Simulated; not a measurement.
All-electron atom: Pu12+ in [Xe] 4f14 5d9 5f2 6s2 6p1 (not the ground configuration). Calculated with a radial shooting solver on a logarithmic mesh with Libxc functionals: non-relativistic Kohn-Sham, PBE, spin-polarised, spherical densities, point nucleus; open shells are filled with parallel spins first (spin-orbit coupling, left out, can overturn this in heavy ions); relativity is left out, which matters for an element this heavy.

Normalised radial functions P(r) = r R(r), r in bohr:

| r | 5d up | 6s down |
|---|---|---|
| 0.001097 | 0.0000 | 0.0416 |
| 0.001463 | 0.0000 | 0.0535 |
| 0.001936 | 0.0001 | 0.0676 |
| 0.002582 | 0.0002 | 0.0845 |
| 0.003444 | 0.0005 | 0.1031 |
| 0.004593 | 0.0011 | 0.1217 |
| 0.006127 | 0.0024 | 0.1366 |
| 0.008171 | 0.0055 | 0.1421 |
| 0.0109 | 0.0119 | 0.1296 |
| 0.01454 | 0.0252 | 0.0897 |
| 0.01923 | 0.0505 | 0.0185 |
| 0.02565 | 0.0983 | -0.0830 |
| 0.03421 | 0.1789 | -0.1847 |
| 0.04563 | 0.2975 | -0.2287 |
| 0.06086 | 0.4353 | -0.1486 |
| 0.08118 | 0.5260 | 0.0649 |
| 0.1083 | 0.4524 | 0.2847 |
| 0.1444 | 0.1168 | 0.2736 |
| 0.1911 | -0.3860 | -0.0548 |
| 0.2548 | -0.7402 | -0.4162 |
| 0.3399 | -0.5186 | -0.2914 |
| 0.4533 | 0.2838 | 0.3143 |
| 0.6046 | 1.0972 | 0.6351 |
| 0.8064 | 1.2981 | 0.0904 |
| 1.076 | 0.8794 | -0.7912 |
| 1.435 | 0.3560 | -1.0526 |
| 1.898 | 0.0829 | -0.6357 |
| 2.532 | 0.0087 | -0.1820 |
| 3.377 | 0.0003 | -0.0215 |
| 4.504 | 0.0000 | -0.0008 |

5d up: eigenvalue -303.50 eV, 2 radial nodes at r = 0.155, 0.415 bohr, <r> = 0.809 bohr, 90 % of the charge inside 1.16 bohr. 6s down: eigenvalue -193.53 eV, 5 radial nodes at r = 0.0204, 0.0753, 0.184, 0.395, 0.830 bohr, <r> = 1.39 bohr, 90 % of the charge inside 1.92 bohr.

Timing: the run behind this took 0.26 s of wall time on one thread (processor not recorded).
